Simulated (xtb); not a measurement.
Here is a job for xtb.
```
$ xtb mol.xyz --gfn 2 --uhf 1 --opt vtight --json

# file mol.xyz
8

C      0.62078226    -1.33849119     0.03151744
C      1.05839014    -0.11410803     0.00580384
N      0.08251008     0.75428355     0.00016582
C     -1.06550051    -0.09736701    -0.02496356
N     -0.79323665    -1.34620543    -0.02446086
H      2.09134403     0.27308898     0.06225365
H      0.07302807     1.72363965     0.08821156
H     -2.09589771     0.28680233    -0.02838113
```

### Question
What does this run give for the total energy at the end of the optimisation, dipole moment?

### Answer

```
Quantity                                           Value
-------------------------------------------  -----------
total energy at the end of the optimisation  -13.6789 Eh
dipole moment                                     4.11 D
```
